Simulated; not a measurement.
Program: an electronic-structure code. Geometries: PBE0-D4/def2-TZVP. ΔE: electronic, gas phase. CCSD(T)/CBS is the MP2 limit (def2-TZVPP, def2-QZVPP) plus CCSD(T) − MP2 in def2-TZVPP, frozen cores. This one scheme is used for every species. Functionals use def2-TZVPP. def2 core potentials past Kr. For I outer-core shells are correlated without core-valence functions, which leaves a few kJ/mol of doubt a bond. One conformer a species, not always the lowest.

Reaction (formal exchange of groups at a C–Si bond): `C=C[SiH](O)I` + `F[SiH2][SiH2]F` → `C=C[SiH](F)[SiH2]F` + `O[SiH2]I`

| level | ΔE (kcal/mol) |
| --- | --- |
| r2SCAN-D4 | 0.2 |
| CCSD(T)/def2-TZVPP | 0.8 |

Task: What does CCSD(T)/CBS give? (Estimate.)

Result: Computed: +0.8 kcal/mol. The listed levels differ from it by -0.6, 0.0 kcal/mol.

Largest T1 diagnostic among the species: 0.012.

CCSD(T)/CBS has its own doubt, a few kJ/mol and more with outer-core shells, so smaller differences from it don't rank the levels.

Wall-clock times of runs on species here: PBE0-D4/def2-TZVP vibrational analysis (2 runs), 1.7 to 2.5 min each. They ran on 2 to 4 threads of AMD EPYC or Arm Neoverse V2. Shared hosts; development build.
